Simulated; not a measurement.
A set of 12 reactions (redistribution), with CCSD(T)/CBS values in kJ/mol:

```tsv
reaction	ΔE
`COBCCl` + `C[SiH2][SnH2][SH]` → `C[SiH2]BCCl` + `C[O][SnH2][SH]`	174.1
`COBCCl` + `[AlH2][SiH2][SiH3]` → `COB[SiH2][SiH3]` + `[AlH2][CH2]Cl`	43.0
`C[CH](C)[GaH][CH](C)C` + `[OH][SnH2][F]` → `C[CH](C)[GaH2]` + `CC(C)[O][SnH2][F]`	44.2
`C[S][Ga]([CH3])[F]` + `OB[SiH](O)F` → `C[S][Ga]([F])[F]` + `C[SiH](O)BO`	79.2
`[NH]=[V]([OH])([OH])[OH]` + `NB(O)C=O` → `[NH]=[V]([NH2])([OH])[OH]` + `O=CB(O)O`	-1.1
`[GeH3][SiH2][GeH2][GeH3]` + `[AlH2][SiH2][SiH2][SiH3]` → `[SiH3][SiH2][SiH2][GeH2][SiH2][GeH3]` + `[AlH2][GeH3]`	-0.1
`O[SiH](O)[CH2][GeH3]` + `C[SiH3]` → `O[SiH](O)[SiH3]` + `C[CH2][GeH3]`	75.6
`[GeH3][SiH2][GeH2][GeH3]` + `BN[SiH2][SiH3]` → `B[NH][GeH3]` + `[SiH3][SiH2][GeH2][SiH2][GeH3]`	39.3
`BC[SiH3]` + `C[AsH][AlH2]` → `[BH2][AlH2]` + `C[AsH]C[SiH3]`	127.4
`FBC(F)Cl` + `B[SiH](N)Cl` → `N[SiH](Cl)BF` + `BC(F)Cl`	-11.7
`C[Si](C)([SiH3])Cl` + `C#C[CH](F)[SnH3]` → `C#C[Si](C)(C)Cl` + `F[CH]([SiH3])[SnH3]`	-53.9
`B[SiH](F)[SeH]` + `C[CH2][GaH][CH3]` → `C[SiH](F)[SeH]` + `B[CH2][GaH][CH3]`	-116.8
```

Gas-phase electronic energies from the program, PBE0-D4/def2-TZVP geometries. CCSD(T)/CBS is the MP2 limit (def2-TZVPP, def2-QZVPP) plus CCSD(T) − MP2 in def2-TZVPP, frozen cores. This one scheme is used for every species. DFT in def2-TZVPP. B3LYP here is the variant with VWN-RPA as its local correlation; programs differ in this. def2 core potentials past Kr. For As, Ga, Ge, Se, Sn, V outer-core shells are correlated without core-valence functions, which leaves a few kJ/mol of doubt a bond. Scalar relativity is left out up to krypton. One conformer a species, not always the lowest. Close contacts that the SMILES don't draw, and that count in the energies: Cl···B 2.17 Å in `C[SiH2]BCCl`; H···Al 2.01 Å in `[AlH2][SiH2][SiH2][SiH3]`; Cl···B 2.18 Å in `B[SiH](N)Cl`; Cl···B 2.15 Å in `BC(F)Cl`.

(1) Give the mean, mean absolute and largest difference (level minus CCSD(T)/CBS, kJ/mol) for: r2SCAN-D4, B3LYP-D4, ωB97M-V, B2PLYP, PBE, r2SCAN, PBE0, MP2/def2-TZVPP, SCS-MP2/def2-TZVPP, HF/def2-QZVPP, MP2/def2-QZVPP, HF/CBS(def2), MP2/CBS(def2), CCSD/CBS(def2). (Estimate.)

The largest T1 diagnostic in the set is 0.030, for `[NH]=[V]([NH2])([OH])[OH]` (customary mark 0.02).

CCSD(T)/CBS is a level of theory with its own doubt, and the functionals carry their triple-zeta basis error, so these figures describe this set and don't rank the functionals.

Results:

(1) Computed: 
```
             level  mean  mean absolute  largest
         r2SCAN-D4   2.8            6.3     11.3
          B3LYP-D4   0.7            4.6     10.1
           ωB97M-V   0.9            3.9     -8.1
            B2PLYP   0.7            3.7      8.1
               PBE   4.9           10.7     27.4
            r2SCAN   3.1            6.8     11.3
              PBE0   4.4            8.8     19.7
    MP2/def2-TZVPP   1.1            2.8      8.2
SCS-MP2/def2-TZVPP  -1.1            2.6     -7.2
     HF/def2-QZVPP  -5.3           12.9    -44.4
    MP2/def2-QZVPP   1.1            2.8      8.3
      HF/CBS(def2)  -5.3           12.9    -44.6
     MP2/CBS(def2)   1.4            3.3      8.8
    CCSD/CBS(def2)  -0.2            2.0     -6.4
```

Wall-clock times of runs on species here (6 to 22 atoms): PBE0-D4/def2-TZVPP single point (46 runs), 0.65 to 9.5 s each on 2 to 6 threads, plus one NVIDIA H100 GPU for 8 of the runs; r2SCAN-D4/def2-TZVPP single point (46 runs), 1.1 to 12 s each on 2 to 6 threads, plus one NVIDIA H100 GPU for 8 of the runs; wB97M-V/def2-TZVPP single point (46 runs), 2.5 to 24 s each on 2 to 6 threads, plus one NVIDIA H100 GPU for 8 of the runs; MP2/def2-QZVPP single point (42 runs), 3.7 to 52 s each on 2 to 6 threads, plus one NVIDIA H100 GPU for 10 of the runs; CCSD(T)/def2-QZVPP single point (3 runs), 23 s to 3.7 min each on 2 threads, plus one NVIDIA H100 GPU for 2 of the runs; PBE0-D4/def2-TZVP vibrational analysis (30 runs), 16 s to 6.5 min each on 2 to 4 threads, plus one NVIDIA H100 GPU for 2 of the runs. They ran on various AMD EPYC, Arm Neoverse and Intel Xeon processors (where recorded). Some hosts and some GPUs were shared, and the program was a development build.
